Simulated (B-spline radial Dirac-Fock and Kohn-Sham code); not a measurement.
## How the binding energies of Bh⁷⁹⁺ add up

System: Bh⁷⁹⁺, configuration 1s2 2s2 2p6 3s2 3p6 3d10 (predicted ground configuration); nuclear rms radius 5.9733 fm (A = 270).

Model: multi-electron Dirac-Fock with separately optimised hole states, Breit and Lamb-shift corrections added in first order. Program: an atomic code on a B-spline grid. Correlation energy is missing from these numbers. Energies are counted from the vacuum level.

All terms are in eV, carry their sign (relaxation lowers the binding energy) and add up to the binding energy; ⟨r⟩ is the mean radius of the orbital in the initial state.

| subshell | −ε (Koopmans) | relaxation | Breit | QED | binding energy | ⟨r⟩ (bohr) |
| --- | --- | --- | --- | --- | --- | --- |
| K | 176213.2 | -67.26 | -819.89 | -445.90 | 174880.1 | 0.011 |
| L1 | 39859.4 | -22.97 | -113.14 | -82.98 | 39640.4 | 0.044 |
| L2 | 38868.0 | -29.15 | -188.18 | -14.67 | 38636.0 | 0.034 |
| L3 | 30415.7 | -20.63 | -86.23 | -12.72 | 30296.1 | 0.047 |
| M1 | 14561.0 | -3.67 | -27.08 | -20.09 | 14510.2 | 0.114 |
| M2 | 14118.4 | -4.72 | -43.74 | -4.40 | 14065.5 | 0.105 |
| M3 | 11984.5 | -2.94 | -19.43 | -4.19 | 11958.0 | 0.126 |
| M4 | 11341.7 | -4.51 | -19.03 | 0.69 | 11318.8 | 0.107 |
| M5 | 10950.4 | -3.77 | -13.18 | -0.17 | 10933.3 | 0.113 |

For the deepest level, K (1s), the Breit terms make up -0.469 % of the binding energy, QED -0.255 % and orbital relaxation -0.038 %.

Going to the tabulated ground configuration of the next ion removes an electron from M5 (3d5/2), computed at 10933.3 eV. NIST lists 10930 ± 140 eV as the ionisation energy of this species (theoretical), -3.26 eV from the computed value, within the stated uncertainty.
